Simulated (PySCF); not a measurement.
## How methods differ on the ionisation energy of Fr⁵⁵⁺

Fr⁵⁵⁺ [Ar] 3d10 4s2 4p2 [4p1/2^2, M_J = 0] → Fr⁵⁶⁺ [Ar] 3d10 4s2 4p1 [4p1/2^1, M_J = 1/2], as a difference of total energies. Calculation: PySCF 2.14, in an even-tempered Gaussian basis (16 s from 8.9 bohr⁻², ratio 2.8; 13 p from 12 bohr⁻², ratio 2.8; 8 d from 21 bohr⁻², ratio 2.8; 4 f from 48 bohr⁻², ratio 3); the two-component X2C-1e Hamiltonian. Correlated levels: [Ne] frozen; the 72 highest virtual spinors dropped. "Screened" scales the spin-orbit matrix elements by Boettger's factors to mimic the two-electron term; Breit and QED terms are absent.

| method | ionisation energy (eV) |
| --- | --- |
| GHF (spin-free) | 3392.2 |
| GMP2 (spin-free) | 3393.3 |
| GHF (screened spin-orbit) | 3548.8 |
| GMP2 (screened spin-orbit) | 3550.4 |

Breit and QED terms and the two-electron picture change are absent.

The spin-free rows relax to the high-spin LS determinant and lack the spin-orbit shift.

The labels give the starting determinants; with spin-orbit coupling the two ends relaxed to ⟨J²⟩ = 0.00, ⟨L²⟩ = 1.42, ⟨S²⟩ = 1.42 and ⟨J²⟩ = 0.75, ⟨L²⟩ = 2.11, ⟨S²⟩ = 0.86.

For comparison: 3556 ± 5 eV (theoretical estimate listed by NIST; NIST Atomic Spectra Database, ionization energies).
